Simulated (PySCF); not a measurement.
# Electron correlation in Rn (radon, neutral)

[Xe] 4f14 5d10 6s1 6p6 7p1, high-spin 3P determinant (an excited configuration). Calculation: PySCF 2.14, in aug-cc-pwCVDZ-PP with ECP60MDF; scalar relativity through the core potential. Frozen: 5s2 5p6 5d10; 8 electrons correlated.

MP2 pair energies summed by pair of shells (mhartree):

| pair | energy | share (%) |
| --- | --- | --- |
| 6p-6p | -135.84 | 90.0 |
| 6s-6p | -10.47 | 6.9 |
| 6p-7p | -4.59 | 3.0 |
| 6s-7p | -0.04 | 0.0 |

Total MP2 correlation energy: -150.95 mhartree.

Same-spin part -26.84 and opposite-spin part -124.11 mhartree; SCS-MP2 scales them by 1/3 and 6/5 to -157.87 mhartree.
